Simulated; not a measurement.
Consider the formal exchange of groups at a B–N bond: `C=NB(N)O` + `O=C[SeH]` → `NB(O)[SeH]` + `C=NC=O`.

Isolated molecules relaxed with PBE0-D4/def2-TZVP; ΔE leaves out vibrations. CBS: MP2 limit from def2 TZ/QZ plus the TZ coupled-cluster correction, frozen cores. Functionals use def2-TZVPP. HSE06 is defined as in plane-wave codes. For Se outer-core shells are correlated without core-valence functions, which leaves a few kJ/mol of doubt a bond. Scalar relativity is left out up to krypton. Each species was taken in one conformer, which may not be the lowest.

```json
{"level": "r2SCAN-D4", "ΔE (kcal/mol)": "-0.1", "difference from CCSD(T)/CBS": "1.6"}
{"level": "HSE06-D4", "ΔE (kcal/mol)": "-1.5", "difference from CCSD(T)/CBS": "0.2"}
{"level": "ωB97X-V", "ΔE (kcal/mol)": "-2.5", "difference from CCSD(T)/CBS": "-0.8"}
{"level": "PBE", "ΔE (kcal/mol)": "0.3", "difference from CCSD(T)/CBS": "2.0"}
{"level": "r2SCANh", "ΔE (kcal/mol)": "-0.7", "difference from CCSD(T)/CBS": "1.0"}
{"level": "r2SCAN0", "ΔE (kcal/mol)": "-1.6", "difference from CCSD(T)/CBS": "0.1"}
{"level": "BHLYP", "ΔE (kcal/mol)": "-1.2", "difference from CCSD(T)/CBS": "0.5"}
{"level": "LC-ωPBE", "ΔE (kcal/mol)": "-3.3", "difference from CCSD(T)/CBS": "-1.6"}
{"level": "HF/def2-TZVPP", "ΔE (kcal/mol)": "-3.2", "difference from CCSD(T)/CBS": "-1.5"}
{"level": "MP2/def2-TZVPP", "ΔE (kcal/mol)": "-1.8", "difference from CCSD(T)/CBS": "-0.1"}
{"level": "SCS-MP2/def2-TZVPP", "ΔE (kcal/mol)": "-1.4", "difference from CCSD(T)/CBS": "0.3"}
{"level": "CCSD(T)/def2-TZVPP", "ΔE (kcal/mol)": "-1.6", "difference from CCSD(T)/CBS": "0.1"}
{"level": "HF/def2-QZVPP", "ΔE (kcal/mol)": "-2.9", "difference from CCSD(T)/CBS": "-1.2"}
{"level": "MP2/def2-QZVPP", "ΔE (kcal/mol)": "-1.8", "difference from CCSD(T)/CBS": "-0.1"}
{"level": "SCS-MP2/def2-QZVPP", "ΔE (kcal/mol)": "-1.4", "difference from CCSD(T)/CBS": "0.3"}
{"level": "HF/CBS(def2)", "ΔE (kcal/mol)": "-2.9", "difference from CCSD(T)/CBS": "-1.2"}
{"level": "CCSD(T)/CBS", "ΔE (kcal/mol)": "-1.7", "difference from CCSD(T)/CBS": "0"}
```

Largest T1 diagnostic among the species: 0.016.

In def2-TZVPP, CCSD(T) changes the Hartree–Fock value by +1.6 kcal/mol (the triples alone add +0.3 kcal/mol) and MP2 changes it by +1.4 kcal/mol. At CCSD(T), def2-SVP lies −1.8 kcal/mol from the extrapolated value and def2-TZVPP +0.1 kcal/mol. From PBE to PBE0 (25 % exact exchange), in def2-TZVPP and without D4, ΔE moves by −1.8 kcal/mol.

CCSD(T)/CBS has its own doubt, a few kJ/mol and more with outer-core shells, so smaller differences from it don't rank the levels.

Wall-clock times of runs on species here (5 to 10 atoms): LC-wPBE/def2-TZVPP single point (4 runs), 1.9 to 2.8 s each; CCSD(T)/def2-SVP single point (4 runs), 3 to 4.9 s each; r2SCAN-D4/def2-TZVPP single point (4 runs), 2.8 to 5 s each; MP2/def2-QZVPP single point (4 runs), 16 to 20 s each; PBE0-D4/def2-TZVP relaxation (4 runs), 18 to 45 s each; PBE0-D4/def2-TZVP vibrational analysis (4 runs), 69 s to 1.9 min each. They ran on 2 threads of various AMD EPYC, Arm Neoverse and Intel Xeon processors. The hosts were shared, so the times are rough. The program was a development build.
